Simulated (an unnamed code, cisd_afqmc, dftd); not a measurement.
Barrier from H4SiO (hydroxysilane, SMILES O[SiH3]) to the saddle point below; geometries are wB97X-D3(BJ)/def2-SVP stationary points, and the saddle point found need not be the lowest.
```
Si
O 1 1.5784
H 1 1.4872 2 123.84
H 1 1.4872 3 109.69 2 162.15
H 2 1.5082 1 64.98 3 -100.17
H 5 0.9440 2 141.58 1 0.00
```

Quantity: barrier height (electronic, no zero-point energy), in kJ/mol. Radicals and triplets start from unrestricted determinants; spin-orbit coupling is neglected. Cores are frozen in correlated methods. No relativity. AFQMC/CISD: phaseless, guided by CISD from CCSD amplitudes; bars are statistical, one sigma. Outlying blocks are dropped, and bars are widened where a walk drifts. Over all cases where full CI ran beside it in this data, AFQMC minus full CI had a median of +0.1 mEh and passed +0.4 mEh in a tenth of the cases. CBS(X,Y): correlation extrapolated as X^-3, Hartree-Fock from the larger set. A bracket is a step between two methods taken in the basis named. Double hybrids freeze cores in their MP2 part.

```json
[
 {"level": "PBE-D3(BJ)/def2-TZVPD", "program": "unnamed code + dftd3", "barrier height (kJ/mol)": "252.3"},
 {"level": "r2SCANh-D4/def2-TZVPD", "program": "unnamed code + dftd4", "barrier height (kJ/mol)": "276.2"},
 {"level": "B2PLYP/def2-TZVPD", "program": "unnamed code", "barrier height (kJ/mol)": "280.2"},
 {"level": "B2GP-PLYP-D3(BJ)/def2-TZVPD", "program": "unnamed code + dftd3", "barrier height (kJ/mol)": "284.9"},
 {"level": "MP2/cc-pV(D+d)Z", "program": "unnamed code", "barrier height (kJ/mol)": "294.6"},
 {"level": "CCSD/cc-pV(T+d)Z", "program": "unnamed code", "barrier height (kJ/mol)": "304.0"},
 {"level": "CCSD/cc-pV(Q+d)Z", "program": "unnamed code", "barrier height (kJ/mol)": "302.4"},
 {"level": "AFQMC/CISD/cc-pV(D+d)Z", "program": "cisd_afqmc", "barrier height (kJ/mol)": "301.5 ± 1.1"},
 {"level": "AFQMC/CISD/cc-pV(T+d)Z", "program": "cisd_afqmc", "barrier height (kJ/mol)": "290.0 ± 1.7"},
 {"level": "CCSD(T)/CBS(cc-pV(T+d)Z,cc-pV(Q+d)Z) + [AFQMC/CISD - CCSD(T)]/cc-pV(D+d)Z", "program": "unnamed code + cisd_afqmc", "barrier height (kJ/mol)": "287.3 ± 1.1"},
 {"level": "CCSD(T)/CBS(cc-pV(T+d)Z,cc-pV(Q+d)Z) + [AFQMC/CISD - CCSD(T)]/cc-pV(T+d)Z", "program": "unnamed code + cisd_afqmc", "barrier height (kJ/mol)": "286.4 ± 1.7"}
]
```

The unnamed code is a first-principles code.
